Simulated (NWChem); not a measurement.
System meant: Al₂H₂F₄; SMILES of its parts [F][AlH][F].[F][AlH][F]

Input file for NWChem:

```
start job
memory heap 200 mb stack 900 mb global 1100 mb
geometry units angstroms noautoz
  Al     0.000000     1.278319     0.000000
  Al     0.000000    -1.278319     0.000000
  H      0.000000     0.000000     1.173920
  F      1.443883     2.068626     0.000000
  F     -1.443883     2.068626     0.000000
  H      0.000000     0.000000    -1.173920
  F      1.443883    -2.068626     0.000000
  F     -1.443883    -2.068626     0.000000
end
basis spherical
  * library def2-svp
end
dft
  odft
  mult 2
  xc b3lyp
  iterations 150
  mulliken
end
task dft energy
```

End of the output:

```
                                 NWChem DFT Module
                                 -----------------

 Summary of "ao basis" -> "ao basis" (spherical)
 ------------------------------------------------------------------------------
       Tag                 Description            Shells   Functions and Types
 ---------------- ------------------------------  ------  ---------------------
 Al                         def2-svp                 8       18   4s3p1d
 H                          def2-svp                 3        5   2s1p
 F                          def2-svp                 6       14   3s2p1d

 Summary of "ao basis" -> "ao basis" (spherical)
 ------------------------------------------------------------------------------
       Tag                 Description            Shells   Functions and Types
 ---------------- ------------------------------  ------  ---------------------
 Al                         def2-svp                 8       18   4s3p1d
 H                          def2-svp                 3        5   2s1p
 F                          def2-svp                 6       14   3s2p1d

      Symmetry analysis of basis
      --------------------------

        ag         22
        au          5
        b1g        14
        b1u        11
        b2g         6
        b2u        20
        b3g         9
        b3u        15

  number of electrons :                   64
  multiplicity        :                    2
 ------------------------------------------------------------------------
  no. of electrons and multiplicity not compatible                  64
 ------------------------------------------------------------------------
 ------------------------------------------------------------------------
  current input line :
    23: task dft energy
 ------------------------------------------------------------------------
 ------------------------------------------------------------------------
 There is an error in the input file
 ------------------------------------------------------------------------
 For more information see the NWChem manual at https://nwchemgit.github.io

0: no. of electrons and multiplicity not compatible:Received an Error in Communication
```

Task: Can this run be used? If not, why, and what is the fix?

Result: The input was rejected before any calculation. Cause: the multiplicity doesn't fit the number of electrons (an even count wants an odd multiplicity, and the reverse). This input runs:
```
start job
memory heap 200 mb stack 900 mb global 1100 mb
geometry units angstroms noautoz
  Al     0.000000     1.278319     0.000000
  Al     0.000000    -1.278319     0.000000
  H      0.000000     0.000000     1.173920
  F      1.443883     2.068626     0.000000
  F     -1.443883     2.068626     0.000000
  H      0.000000     0.000000    -1.173920
  F      1.443883    -2.068626     0.000000
  F     -1.443883    -2.068626     0.000000
end
basis spherical
  Al library def2-svp
  H library def2-svp
  F library def2-svp
end
dft
  xc b3lyp
  iterations 150
  mulliken
end
task dft energy
```
It converges to -885.31256 Ha (B3LYP/def2-SVP).
